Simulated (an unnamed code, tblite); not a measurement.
Cost and result up the ladder for BCl2Et (C₂H₅BCl₂) (10 atoms). Total charge 0; singlet. Geometry: r2SCAN-D4/def2-SVP.

```xyz
10

B    -0.913   -0.967    0.341
Cl   -0.329   -2.626    0.221
Cl   -2.090   -0.600    1.600
C    -0.332    0.155   -0.576
C     0.959    0.721    0.053
H    -1.066    0.967   -0.704
H    -0.102   -0.253   -1.575
H     1.390    1.513   -0.579
H     0.763    1.155    1.046
H     1.721   -0.065    0.174
```

The unnamed code on 4 threads of Intel Xeon on a shared host; xTB runs through tblite. Times are rough, summed over both states, and most runs start from the orbitals of an earlier one. PBE0-D4/def2-TZVP serves as the yardstick here, not as an exact answer. The other state is a triplet.

The xTB rows come from tblite.

xTB has no spin-polarisation term.

```
              level  functions  wall time  vertical triplet (eV)  difference from PBE0-D4/def2-TZVP (eV)
           GFN2-xTB         35          –                   4.68                                   -0.72
           GFN1-xTB         40          –                   5.41                                    0.00
   PBE-D4/def2-TZVP        197       12 s                   5.01                                   -0.40
r2SCAN-D4/def2-TZVP        197       19 s                   5.13                                   -0.27
  PBE0-D4/def2-TZVP        197       23 s                   5.41                                    0.00
```
